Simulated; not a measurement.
Reactions of `[SiH3]B(Cl)[SeH]`.

Computed with an electronic-structure code on PBE0-D4/def2-TZVP structures; ΔE is electronic, products minus reactants. CCSD(T)/CBS is the MP2 limit (def2-TZVPP, def2-QZVPP) plus CCSD(T) − MP2 in def2-TZVPP, frozen cores. This one scheme is used for every species. DFT in def2-TZVPP. def2 core potentials past Kr. For In, Se outer-core shells are correlated without core-valence functions, which leaves a few kJ/mol of doubt a bond. Scalar relativity is left out up to krypton. One conformer a species, not always the lowest.

```tsv
reaction	B2PLYP (kcal/mol)	r2SCAN-D4 (kcal/mol)	CCSD/CBS(def2) (kcal/mol)	MP2/CBS(def2) (kcal/mol)	CCSD(T)/CBS(def2) (kcal/mol)
`[SiH3]B(Cl)[SeH]` + `[CH3][In]([F])[Cl]` → `[SiH3]B(Cl)Cl` + `[CH3][In]([F])[SeH]`	-1.0	-0.7	-0.4	-0.4	-0.2
`[SiH3]B(Cl)[SeH]` + `CC1=NCO1` → `CB([SiH3])Cl` + `[SeH]C1=NCO1`	23.7	23.8	25.1	25.2	25.1
`[SiH3]B(Cl)[SeH]` + `C1[SiH2]S1` → `ClB[SeH]` + `[SiH3]C1[SiH2]S1`	-5.3	-4.2	-5.5	-6.9	-5.3
`[SiH3]B(Cl)[SeH]` → `[SiH3][Se]BCl`	-16.5	-15.6	-16.7	-18.3	-16.3
`[SiH3]B(Cl)[SeH]` + `CC(=N)N` → `N=C(N)[SeH]` + `CB([SiH3])Cl`	17.7	17.1	19.5	19.4	19.3
`[SiH3]B(Cl)[SeH]` + HCl → `ClB(Cl)[SeH]` + SiH₄	-21.8	-21.1	-20.0	-22.1	-19.9
`[SiH3]B(Cl)[SeH]` + CH₃OH → `COB([SiH3])Cl` + H₂Se	-16.9	-15.9	-15.5	-13.6	-15.0
`[SiH3]B(Cl)[SeH]` + `NB[SeH]` → `[SiH3]NB[SeH]` + `ClB[SeH]`	-13.6	-11.3	-13.3	-13.8	-12.7
`[SiH3]B(Cl)[SeH]` + `CO[Si](N)(O)[SiH3]` → `N[Si](O)([SiH3])O[SiH3]` + `CB(Cl)[SeH]`	-53.2	-52.0	-54.0	-56.1	-53.1
`[SiH3]B(Cl)[SeH]` + `[OH][InH][F]` → `[F][InH][SeH]` + `OB([SiH3])Cl`	-36.0	-35.6	-35.2	-33.0	-33.9
```

Largest T1 diagnostic: 0.017, for `[OH][InH][F]`.

Wall times of runs on species here (2 to 15 atoms): PBE0-D4/def2-TZVPP single point (27 runs), 0.2 to 8 s each on 2 to 4 threads, plus one NVIDIA H100 GPU for 2 of the runs; PBE0-D4/def2-TZVP vibrational analysis (19 runs), 1.5 s to 7.9 min each on 2 to 4 threads. They ran on various AMD EPYC and Arm Neoverse processors (where recorded). Some hosts and some GPUs were shared, and the program was a development build.
